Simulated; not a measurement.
Minus the highest occupied eigenvalue as an estimate of the ionisation energy, V20+ to V22+. The LB94 potential has the -1/r tail that LDA and GGA lack but no energy functional. All-electron calculation, Dirac Kohn-Sham, LB94 model potential, spin-unpolarised, spherical densities, finite nucleus; Fermi nuclear charge, rms radius 3.6002 fm. Program: a radial shooting solver on a logarithmic mesh with Libxc functionals.

species  configuration   HOMO  -e(HOMO) (eV)  <r> (bohr)  IE, NIST (eV)    kind
V20+          [He] 2s1  2s1/2         1560.9       0.273         1569.7  theory
V21+              [He]  1s1/2         6808.0      0.0658         6851.3  theory
V22+               1s1  1s1/2         7149.9      0.0649         7246.1  theory

Reference values: NIST Atomic Spectra Database (exp. = measured, semi-emp. = semi-empirical, theory = theoretical value adopted there). Spin polarisation and multiplet splitting are left out.

Beside tabulated values, note that spin-unpolarised runs miss the spin-polarisation part of the exchange energy of open shells.

Timing: 3 timed runs behind this took 0.01 to 0.03 s of wall time each, on one thread (processor not recorded).
